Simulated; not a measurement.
Es93+, configuration [He] 2s2 2p2. All-electron calculation, non-relativistic Kohn-Sham, BLYP, spin-polarised, spherical densities, point nucleus; open shells are filled with parallel spins first (spin-orbit coupling, left out, can overturn this in heavy ions); relativity is left out, which matters for an element this heavy. Program: a radial shooting solver on a logarithmic mesh with Libxc functionals.

Normalised radial functions P(r) = r R(r), r in bohr:

```
   r/bohr * 1s up, o 2s up (the largest magnitude, 7.3, reaches the edge; | marks zero, & curves that meet)
0.0005648                             |o  *
 0.000784                             | o  *
  0.00108                             | o    *
 0.001499                             |  o     *
 0.002064                             |   o       *
 0.002865                             |    o          *
 0.003946                             |      o           *
 0.005434                             |       o              *
 0.007543                             |       o                 *
  0.01039                             |       o                  *
  0.01442                             |    o                   *
  0.01986                             o                   *
  0.02757                       o     |            *
  0.03796                o            |      *
  0.05228             o               | *
  0.07258                o            *
  0.09995                     o       *
   0.1387                           o *
   0.1911                             &
   0.2652                             &
   0.3653                             &
```

1s up: eigenvalue -128745 eV, 0 radial nodes, <r> = 0.0152 bohr, 90 % of the charge inside 0.0271 bohr. 2s up: eigenvalue -30963 eV, 1 radial node at r = 0.0204 bohr, <r> = 0.0619 bohr, 90 % of the charge inside 0.0942 bohr.

Run time: the calculation behind this needed 0.07 s (wall time) on one thread (processor not recorded).
